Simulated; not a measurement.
Born–Oppenheimer molecular dynamics of C$_{5}$H$_{15}$Al (21 atoms, charge 0, multiplicity 1). It starts at the highest image of a converged band, a first-order saddle point between two minima.

Level of theory: RKS PBE/6-31G*.

| Quantity | Value |
| --- | --- |
| ensemble | NVE (velocity Verlet) |
| time step | 0.5 fs |
| steps asked | 200 |
| starting velocities drawn for | 100 K |
| seed | 2161 |

Frames 10 fs apart, positions in Å.

Velocities at 0 fs (Å/ps):

```
Al -2.67 -1.44 -0.87
C 2.89 0.75 4.38
H -6.70 -6.25 2.48
H 3.43 9.93 2.44
H 18.76 -2.29 -3.56
C 0.93 2.93 0.89
H -2.58 -9.58 -4.16
H 3.02 8.27 -1.64
C 1.53 2.46 1.36
H -0.41 -14.29 -15.75
H 14.07 -0.23 14.90
H -8.42 -15.89 -2.73
C -2.87 -1.42 -0.49
H 3.83 2.79 -4.83
H 8.42 -3.81 -4.74
C 2.12 -1.58 -2.76
H -1.03 13.78 -2.02
H 0.37 5.98 2.72
H -14.54 -7.25 14.02
H 8.89 19.04 -13.21
H -10.46 0.98 -1.03
```

```xyz
21
Properties=species:S:1:pos:R:3 time_fs=0 energy_less_start_eV=0.000 T=100
Al 0.106 -0.482 -0.051
C -0.141 -0.380 2.104
H -1.179 -0.338 2.473
H 0.478 -0.936 2.830
H 0.252 0.658 2.120
C 2.031 -0.323 -0.503
H 2.599 -1.037 0.124
H 2.194 -0.655 -1.547
C 2.602 1.100 -0.323
H 3.679 1.153 -0.572
H 2.088 1.835 -0.970
H 2.498 1.458 0.718
C -1.491 0.317 -0.915
H -2.393 -0.082 -0.412
H -1.499 1.405 -0.705
C -1.594 0.087 -2.438
H -2.488 0.571 -2.873
H -0.717 0.490 -2.975
H -1.656 -0.988 -2.685
H -0.244 -2.188 0.320
H -0.233 -1.582 1.191
21
Properties=species:S:1:pos:R:3 time_fs=10 energy_less_start_eV=-0.058 T=124
Al 0.083 -0.493 -0.063
C -0.118 -0.380 2.143
H -1.144 -0.305 2.515
H 0.512 -0.918 2.876
H 0.322 0.630 2.068
C 2.030 -0.298 -0.503
H 2.583 -1.050 0.086
H 2.186 -0.598 -1.557
C 2.624 1.104 -0.308
H 3.689 1.102 -0.599
H 2.115 1.895 -0.918
H 2.546 1.404 0.762
C -1.507 0.307 -0.925
H -2.436 -0.060 -0.427
H -1.463 1.401 -0.728
C -1.588 0.078 -2.453
H -2.439 0.621 -2.878
H -0.683 0.440 -2.976
H -1.736 -0.990 -2.662
H -0.222 -2.159 0.202
H -0.234 -1.462 1.270
21
Properties=species:S:1:pos:R:3 time_fs=20 energy_less_start_eV=-0.647 T=363
Al 0.071 -0.527 -0.111
C -0.105 -0.384 2.237
H -1.089 -0.180 2.630
H 0.543 -0.822 3.023
H 0.353 0.530 1.833
C 2.003 -0.268 -0.505
H 2.576 -1.011 0.073
H 2.089 -0.596 -1.561
C 2.659 1.103 -0.283
H 3.725 1.192 -0.567
H 2.108 1.901 -0.866
H 2.669 1.453 0.782
C -1.514 0.331 -0.928
H -2.458 -0.045 -0.452
H -1.554 1.434 -0.774
C -1.591 0.069 -2.452
H -2.387 0.635 -2.938
H -0.649 0.321 -2.974
H -1.750 -0.980 -2.734
H -0.216 -2.121 -0.032
H -0.161 -1.327 1.482
21
Properties=species:S:1:pos:R:3 time_fs=30 energy_less_start_eV=-0.843 T=442
Al 0.062 -0.589 -0.207
C -0.088 -0.382 2.385
H -1.049 -0.018 2.700
H 0.618 -0.492 3.231
H 0.383 0.354 1.751
C 1.986 -0.221 -0.478
H 2.491 -1.064 0.025
H 2.055 -0.505 -1.553
C 2.695 1.131 -0.267
H 3.725 1.109 -0.652
H 2.151 1.963 -0.810
H 2.640 1.373 0.821
C -1.537 0.392 -0.930
H -2.431 -0.077 -0.439
H -1.612 1.490 -0.801
C -1.578 0.053 -2.461
H -2.342 0.656 -2.955
H -0.625 0.339 -2.945
H -1.814 -1.008 -2.597
H -0.188 -2.235 -0.375
H -0.268 -1.305 1.971
21
Properties=species:S:1:pos:R:3 time_fs=40 energy_less_start_eV=-0.645 T=365
Al 0.046 -0.661 -0.336
C -0.083 -0.364 2.559
H -0.953 0.205 2.839
H 0.622 -0.284 3.420
H 0.366 0.156 1.712
C 1.967 -0.177 -0.470
H 2.534 -0.987 0.028
H 2.076 -0.412 -1.558
C 2.701 1.141 -0.244
H 3.753 1.088 -0.573
H 2.222 2.018 -0.760
H 2.851 1.426 0.822
C -1.551 0.436 -0.933
H -2.475 0.032 -0.457
H -1.567 1.523 -0.731
C -1.568 0.062 -2.433
H -2.361 0.569 -3.007
H -0.613 0.204 -2.985
H -1.756 -1.018 -2.584
H -0.166 -2.205 -0.494
H -0.243 -1.313 2.400
21
Properties=species:S:1:pos:R:3 time_fs=50 energy_less_start_eV=-0.839 T=440
Al 0.024 -0.712 -0.471
C -0.073 -0.319 2.756
H -1.002 0.246 2.896
H 0.724 -0.109 3.527
H 0.429 -0.105 1.785
C 1.957 -0.148 -0.483
H 2.523 -0.956 0.031
H 2.157 -0.409 -1.555
C 2.728 1.173 -0.203
H 3.720 1.083 -0.665
H 2.257 2.045 -0.710
H 2.756 1.413 0.875
C -1.539 0.443 -0.921
H -2.514 0.179 -0.480
H -1.355 1.523 -0.794
C -1.571 0.060 -2.422
H -2.346 0.565 -3.042
H -0.609 0.323 -2.925
H -1.764 -1.033 -2.487
H -0.192 -2.380 -0.479
H -0.330 -1.317 2.763
21
Properties=species:S:1:pos:R:3 time_fs=60 energy_less_start_eV=-0.787 T=419
Al 0.008 -0.751 -0.586
C -0.058 -0.298 2.943
H -0.909 0.437 2.930
H 0.671 0.094 3.738
H 0.399 -0.237 1.894
C 1.965 -0.142 -0.523
H 2.373 -0.988 0.081
H 2.269 -0.408 -1.564
C 2.705 1.194 -0.187
H 3.774 1.168 -0.474
H 2.213 2.068 -0.627
H 2.765 1.342 0.902
C -1.511 0.437 -0.921
H -2.456 0.347 -0.380
H -1.182 1.482 -0.831
C -1.579 0.062 -2.420
H -2.398 0.602 -2.959
H -0.617 0.325 -2.924
H -1.720 -1.029 -2.639
H -0.181 -2.287 -0.495
H -0.367 -1.332 3.210
21
Properties=species:S:1:pos:R:3 time_fs=70 energy_less_start_eV=-0.670 T=373
Al 0.021 -0.762 -0.669
C -0.050 -0.248 3.132
H -0.949 0.445 3.003
H 0.742 0.204 3.838
H 0.518 -0.501 2.149
C 1.973 -0.157 -0.593
H 2.381 -0.924 0.113
H 2.411 -0.494 -1.558
C 2.645 1.179 -0.146
H 3.708 1.226 -0.463
H 2.210 2.074 -0.581
H 2.568 1.328 0.936
C -1.464 0.434 -0.929
H -2.397 0.338 -0.381
H -1.098 1.466 -0.853
C -1.602 0.079 -2.441
H -2.426 0.632 -2.967
H -0.705 0.394 -3.016
H -1.795 -1.002 -2.657
H -0.172 -2.432 -0.624
H -0.449 -1.273 3.573
21
Properties=species:S:1:pos:R:3 time_fs=80 energy_less_start_eV=-0.737 T=401
Al 0.073 -0.774 -0.725
C -0.032 -0.219 3.327
H -0.852 0.479 2.945
H 0.704 0.355 3.984
H 0.471 -0.653 2.379
C 1.990 -0.198 -0.646
H 2.386 -0.968 0.065
H 2.504 -0.487 -1.586
C 2.541 1.164 -0.130
H 3.644 1.169 -0.307
H 2.077 2.005 -0.615
H 2.405 1.244 0.953
C -1.425 0.444 -0.971
H -2.346 0.232 -0.432
H -1.163 1.501 -0.813
C -1.649 0.124 -2.484
H -2.526 0.669 -2.909
H -0.751 0.352 -3.085
H -1.858 -0.962 -2.583
H -0.150 -2.319 -0.858
H -0.494 -1.146 3.978
21
Properties=species:S:1:pos:R:3 time_fs=90 energy_less_start_eV=-0.898 T=465
Al 0.148 -0.773 -0.771
C -0.020 -0.193 3.507
H -0.797 0.482 3.055
H 0.696 0.468 4.036
H 0.565 -0.800 2.758
C 2.022 -0.261 -0.666
H 2.449 -1.086 -0.054
H 2.453 -0.404 -1.678
C 2.426 1.116 -0.128
H 3.528 1.316 -0.142
H 1.990 1.960 -0.646
H 2.133 1.244 0.928
C -1.406 0.458 -1.030
H -2.259 0.127 -0.425
H -1.270 1.529 -0.811
C -1.704 0.169 -2.509
H -2.559 0.748 -2.921
H -0.884 0.359 -3.219
H -1.965 -0.889 -2.677
H -0.182 -2.377 -1.077
H -0.582 -0.929 4.303
```

Of the whole run (100 fs, mean temperature of the second half 423 K): The conserved energy stayed within 0.24 meV per atom of its start (net change -0.11 meV per atom), so the integration is sound. The kinetic energy rose, since the run started high on the potential surface and went downhill. It ends in pieces (C4H11Al + CH4), so much of that is their flight and rotation, not heat. A run of 0.1 ps of so small a system gives no equilibrium averages. The orbitals stay closed-shell, which can raise the energy where a bond breaks towards radicals; this wasn't checked here.

Time of the run: 6.3 min on 4 threads of Arm Neoverse V2, with other jobs on the host, peak memory 0.2 GiB.
